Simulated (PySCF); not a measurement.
Structure problem from calculated spectra and properties.

Formula: C4H10Si2.

| Quantity | Value |
| --- | --- |
| 13C NMR | chemical shifts (computed TMS as zero) by class: 82.8 (1 C), 82.2 (1 C), 4.9 (1 C), 1.3 (1 C) ppm [GIAO PBE0/pcSseg-1] |
| UV, first state | lowest singlet excitation: 5.88 eV (211 nm, f = 0.004) [TDDFT PBE0/def2-SVPD] |
| Polarisability | 105.6 au [PBE0/def2-SVPD] |
| Rotational structure | rotational constants A, B, C: 3.080, 1.145, 0.895 GHz [GFN2-xTB] |
| 1H NMR | chemical shifts (computed TMS as zero) by class: 4.05 (2 H), 3.46 (3 H), 1.97 (3 H), 1.87 (2 H) ppm [GIAO PBE0/pcSseg-1] |
| UV, strongest line | among the 8 lowest singlet transitions: S8 at 6.81 eV (182 nm, f = 0.037) [TDDFT PBE0/def2-SVPD] |

The electronic properties come from PySCF, for the isolated species, density fitting. Levels stand in brackets. The structure is a single GFN2-xTB conformer in the gas phase; no vibrational or solvent corrections. Each NMR value is the plain mean over a class of atoms that symmetry, rotation or inversion makes alike.

Question: Give a SMILES that accounts for the data.

Answer: Numbering: `[CH3:1][C:2]#[C:3][CH2:4][SiH2:5][SiH3:6]`. Its formula, C4H10Si2, gives 2 degrees of unsaturation: 0 rings and 2 π bonds in the structure found. 4 carbons fall into 4 classes; from least to most shielded: alkyne carbon [C3] (82.8 ppm), alkyne carbon [C2] (82.2 ppm), propargylic carbon [C1] (4.9 ppm), sp3 carbon bound to silicon [C4] (1.3 ppm). Hydrogen classes from least to most shielded: 2 H on an SiH2 silicon, Si5 (4.05 ppm), 3 H on an SiH3 silicon, Si6 (3.46 ppm), 3 H on a propargylic carbon, C1 (1.97 ppm), 2 H on an sp3 carbon bound to silicon, C4 (1.87 ppm). The optimised geometry has point group C1 and is an asymmetric top. Structure: `CC#CC[SiH2][SiH3]`. Computed isomers that give other values at the same levels: `CC[SiH2]C#C[SiH3]` (13C chemical shifts (computed TMS as zero) by class: 118.9 (1 C), 113.1 (1 C), 11.4 (1 C), 8.4 (1 C) ppm); `[SiH3]CC#CC[SiH3]` (13C chemical shifts (computed TMS as zero) by class: 82.1 (2 C), 0.1 (2 C) ppm); `[SiH3]CC1=C[SiH2]C1` (13C chemical shifts (computed TMS as zero) by class: 175.1 (1 C), 130.3 (1 C), 24.1 (1 C), 21.3 (1 C) ppm). The assignments are read from this structure; whether some other isomer fits the data as well wasn't checked.

Conformer computed: `[CH3:1][C:2]#[C:3][CH2:4][SiH2:5][SiH3:6]`: C3–C4–Si5–Si6 -54°.

Wall times with 16 atoms in the input: PBE0/pcSseg-1 NMR shielding (4 runs), 39 to 83 s each; TDDFT PBE0/def2-SVPD, 93 s. They ran on one thread of various Arm Neoverse and Intel Xeon processors (where recorded). Each time covers all that its run computed. Some hosts were shared, so the times are rough.
